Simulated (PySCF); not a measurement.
The PySCF input:
```python
from pyscf import gto, scf, dft

mol = gto.M(
    atom='''
C    -0.61381076    0.09837073    0.07127920
F     0.72439532   -0.11609326   -0.08412091
H    -0.86205911   -0.06032531    1.12128664
H    -0.82870216    1.12501025   -0.22731794
H    -1.14593208   -0.61006993   -0.56455569
''',
    basis='6-31g*',
    verbose=4,
)

mf = dft.RKS(mol)
mf.xc = 'pbe'
mf.grids.atom_grid = (99, 590)
mf.grids.prune = None
mf.kernel()
```

Problem. Predict the nuclear repulsion energy from PySCF with PBE/6-31G*.

Solution. 37.7337 Eh

Problem. Give the total energy at the level PBE/6-31G*.

Solution. -139.570662 Ha

Problem. Predict the Mulliken (on the basis functions themselves) charges in atom order from PBE/6-31G*.

Solution. C1 -0.15, F2 -0.30, H3 0.15, H4 0.15, H5 0.15

Problem. Predict the dipole moment from PBE/6-31G*.

Solution. 1.52 D

Problem. Give the number of basis functions at the level PBE/6-31G*.

Solution. 34
